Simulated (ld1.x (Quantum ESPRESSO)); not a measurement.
**Reading a pseudo-wave (No)**

Columns: radius, all-electron u(r) and pseudo u(r) of the 6d shell (level -12.84 eV) of nobelium in the configuration [Xe] 4f14 5d10 5f14 6s2 6p6 6d0 7s0 7p0; PBEsol, scalar-relativistic, TM scheme, ld1.x (Quantum ESPRESSO) 7.5.

```csv
r (bohr),all-electron,pseudo
0.173,-0.1104,-0.0021
0.345,-0.0129,-0.0158
0.518,0.2577,-0.0506
0.690,0.2152,-0.1100
0.862,0.0173,-0.1926
1.035,-0.1959,-0.2917
1.208,-0.3705,-0.3959
1.380,-0.4970,-0.4927
1.553,-0.5825,-0.5732
1.725,-0.6343,-0.6306
1.898,-0.6608,-0.6639
2.070,-0.6678,-0.6749
2.242,-0.6607,-0.6684
2.415,-0.6432,-0.6493
2.588,-0.6185,-0.6223
2.760,-0.5891,-0.5910
2.932,-0.5569,-0.5576
3.105,-0.5229,-0.5231
3.278,-0.4882,-0.4882
3.450,-0.4536,-0.4536
3.623,-0.4192,-0.4192
3.795,-0.3859,-0.3859
3.968,-0.3536,-0.3536
4.140,-0.3230,-0.3230
4.312,-0.2939,-0.2939
4.485,-0.2665,-0.2665
```

Problem. How many radial nodes do the two functions have?

Solution. The all-electron 6d function has n − l − 1 = 3 (the table is too coarse to show those close to the nucleus); the pseudo-wave has 0, since the states of the same l below it are removed with the core.

Problem. At about which radius was the pseudo-wave matched?

Solution. 3.45 bohr. The columns agree to 0.0005 from 3.10 bohr on; several derivatives are matched, so the curves merge somewhat inside the radius.

Problem. Where does each function peak?

Solution. Outermost all-electron maximum near 2.07 bohr, pseudo maximum near 2.07 bohr (to the table’s step).

Problem. Is the pseudo-wave norm-conserving?

Solution. Yes: the TM scheme keeps the norm inside the radius equal to the all-electron one, which fixes the energy derivative of the logarithmic derivative at the level.

Time and hardware: the calculation behind this took 4.1 s on one thread (processor not recorded).
